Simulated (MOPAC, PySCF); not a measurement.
Members of the series B-XY, Y = fluoro; each row names its spin state. Gas-phase values, no solvent. One relaxed conformer stands for each flexible species; it need not be the lowest. Strings in code marks are SMILES.

Quantity: adiabatic spin-state energy, in kcal/mol. HF references are unrestricted for open shells and restricted for singlets. Semi-empirical values (MOPAC) are differences of heats of formation. Levels without diffuse functions put anions too high.

Level 1: frozen-core MP2/6-31G* // B3LYP-D3(BJ)/def2-TZVPD (PySCF)
Level 2: HF/6-31G* // B3LYP-D3(BJ)/def2-TZVPD (PySCF)
Level 3: HF/STO-3G // B3LYP-D3(BJ)/def2-TZVPD (PySCF)
Level 4: AM1 // B3LYP-D3(BJ)/def2-TZVPD (MOPAC)

```json
[
 {"species": "`[BH-]F`: multiplicity 3 minus multiplicity 1", "level 2": "-0.21", "level 3": "-4.57", "level 4": "42.8"},
 {"species": "`B[B-]F`: multiplicity 3 minus multiplicity 1", "level 2": "-7.02", "level 3": "-5.42", "level 4": "-7.10"},
 {"species": "`N[B-]F`: multiplicity 3 minus multiplicity 1", "level 2": "50.4", "level 3": "45.1", "level 4": "69.4"},
 {"species": "`C=C[B-]F`: multiplicity 3 minus multiplicity 1", "level 2": "-20.5", "level 3": "-34.4", "level 4": "11.1"},
 {"species": "`F[B-]S`: multiplicity 3 minus multiplicity 1", "level 2": "15.9", "level 3": "13.2", "level 4": "40.9"}
]
```

Q: What does level 1 give for each?

A: 
- `[BH-]F`: multiplicity 3 minus multiplicity 1: 10.2
- `B[B-]F`: multiplicity 3 minus multiplicity 1: 9.95
- `N[B-]F`: multiplicity 3 minus multiplicity 1: 65.0
- `C=C[B-]F`: multiplicity 3 minus multiplicity 1: -5.27
- `F[B-]S`: multiplicity 3 minus multiplicity 1: 25.4
